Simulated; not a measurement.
Values are calculated unless marked as measured or tabulated.
Species: Bk+. Configuration: [Rn] 5f9 6d0.5 7s0.5 (fractional occupations, a model configuration).

Code: a radial shooting solver on a logarithmic mesh with Libxc functionals. Model: Dirac Kohn-Sham, PBEsol, spin-unpolarised, spherical densities, point nucleus; open shells fill j = l - 1/2 first.

Energy parts (eV):
| part | energy |
|---|---|
| total | -876785.56 |
| kinetic | 1111846.02 |
| electron-nucleus | -2298418.35 |
| Hartree | 323974.89 |
| exchange-correlation | -14188.12 |

Orbitals (lengths in bohr, moments of r in powers of bohr; <r^-3> diverges for s and p1/2):
orbital  occ.  eigenvalue (eV)  <r^-3>
1s1/2       2        -131973.8       -
2s1/2       2        -25157.58       -
2p1/2       2        -24289.51       -
2p3/2       4        -19289.50   42890
3s1/2       2        -6459.274       -
3p1/2       2        -6066.586       -
3p3/2       4        -4898.392   10890
3d3/2       4        -4293.580    1949
3d5/2       6        -4064.324    1451
4s1/2       2        -1698.487       -
4p1/2       2        -1519.267       -
4p3/2       4        -1206.513    2958
4d3/2       4        -926.5710   502.9
4d5/2       6        -870.2474   363.7
4f5/2       6        -501.3899   92.79
4f7/2       8        -486.0654   86.20
5s1/2       2        -389.1053       -
5p1/2       2        -316.8522       -
5p3/2       4        -238.0483   741.2
5d3/2       4        -133.2289   106.6
5d5/2       6        -121.5308   75.69
5f5/2       6          -9.9460   9.300
5f7/2       3          -8.5014   8.267
6s1/2       2         -59.9500       -
6p1/2       2         -38.9320       -
6p3/2       4         -26.8557   105.1
6d3/2     0.5          -6.5099   5.448
6d5/2       0          -5.9465   3.504
7s1/2     0.5          -8.9139       -

The highest occupied level is 6d3/2 at -6.510 eV. The density falls to 0.001 e/bohr^3 at r = 4.32 bohr.

Cost: the calculation behind this took 0.19 s on one thread (processor not recorded).
